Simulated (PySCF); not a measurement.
`C=CC1=C(C)C=CCC1`, C9H12

Molfile (atoms numbered from 1):
```
C9H12
     RDKit          3D

 21 21  0  0  0  0  0  0  0  0999 V2000
   -2.4804   -1.6141   -0.0962 C   0  0  0  0  0  0  0  0  0  0  0  0
   -1.8549   -0.4391   -0.1533 C   0  0  0  0  0  0  0  0  0  0  0  0
   -0.4486   -0.1966    0.0841 C   0  0  0  0  0  0  0  0  0  0  0  0
    0.0542    1.0564    0.1974 C   0  0  0  0  0  0  0  0  0  0  0  0
   -0.7794    2.3003    0.0700 C   0  0  0  0  0  0  0  0  0  0  0  0
    1.4662    1.2378    0.4763 C   0  0  0  0  0  0  0  0  0  0  0  0
    2.3474    0.2509    0.3179 C   0  0  0  0  0  0  0  0  0  0  0  0
    1.8934   -1.0872   -0.1732 C   0  0  0  0  0  0  0  0  0  0  0  0
    0.4725   -1.3745    0.3032 C   0  0  0  0  0  0  0  0  0  0  0  0
   -1.9829   -2.5365    0.1488 H   0  0  0  0  0  0  0  0  0  0  0  0
   -3.5376   -1.6881   -0.2865 H   0  0  0  0  0  0  0  0  0  0  0  0
   -2.4448    0.4355   -0.3910 H   0  0  0  0  0  0  0  0  0  0  0  0
   -1.5432    2.3388    0.8465 H   0  0  0  0  0  0  0  0  0  0  0  0
   -0.1549    3.1854    0.1630 H   0  0  0  0  0  0  0  0  0  0  0  0
   -1.2770    2.3401   -0.8982 H   0  0  0  0  0  0  0  0  0  0  0  0
    1.7888    2.2193    0.7938 H   0  0  0  0  0  0  0  0  0  0  0  0
    3.4037    0.4019    0.4832 H   0  0  0  0  0  0  0  0  0  0  0  0
    1.9224   -1.0833   -1.2704 H   0  0  0  0  0  0  0  0  0  0  0  0
    2.5680   -1.8745    0.1672 H   0  0  0  0  0  0  0  0  0  0  0  0
    0.0935   -2.2527   -0.2179 H   0  0  0  0  0  0  0  0  0  0  0  0
    0.4847   -1.6029    1.3760 H   0  0  0  0  0  0  0  0  0  0  0  0
  1  2  2  0
  2  3  1  0
  3  4  2  0
  4  5  1  0
  4  6  1  0
  6  7  2  0
  7  8  1  0
  8  9  1  0
  9  3  1  0
  1 10  1  0
  1 11  1  0
  2 12  1  0
  5 13  1  0
  5 14  1  0
  5 15  1  0
  6 16  1  0
  7 17  1  0
  8 18  1  0
  8 19  1  0
  9 20  1  0
  9 21  1  0
M  END
```

The calculation used PySCF 2.14.0, GIAO BHandHLYP/pcSseg-1 magnetisability, rotational g tensor and spin-rotation constants, non-relativistic, gas phase. Geometry: GFN2-xTB.

Q: How diamagnetic is it, and how anisotropic?

A: Isotropic -1339 × 10⁻³⁰ J/T², or -80.6 × 10⁻⁶ cm³/mol; principal values -1608, -1246, -1161 × 10⁻³⁰ J/T², anisotropy 412 × 10⁻³⁰ J/T² (root of half the summed squared differences of the principal values). The susceptibility is in cgs units.

Q: Split it along the inertial axes a, b, c into diamagnetic and paramagnetic parts about the centre of mass, with the quadrupole moment.

A: 
```
axis  χ (10⁻⁶ cm³/mol)  diamagnetic (10⁻⁶ cm³/mol)  paramagnetic (10⁻⁶ cm³/mol)  summed x² of all electrons (Å²)  quadrupole Θ (D Å)
   a             -71.3                      -664.9                        593.6                            200.7               +1.70
   b             -75.1                      -935.3                        860.2                            136.9               +5.06
   c             -95.4                     -1432.2                       1336.8                             19.8               -6.76
```
Anisotropies 2χaa − χbb − χcc = +27.9 and 2χbb − χaa − χcc = +16.5 × 10⁻⁶ cm³/mol. Θ is traceless in Buckingham's convention.

Q: And the rotational g tensor?

A: 
```
axis  rotational constant (GHz)        g  nuclear part  electronic part
   a                     2.3673  -0.0300        0.6302          -0.6602
   b                     1.5034  -0.0178        0.5897          -0.6075
   c                     0.9503  +0.0009        0.5978          -0.5968
```
Asymmetric top; isotopes 12C, 1H; no vibrational averaging.

The PySCF run behind this (21 atoms in its input) took 95 s of wall time on one thread of Arm Neoverse N1, with a peak memory of 0.93 GiB. The host was shared, so the time is rough.
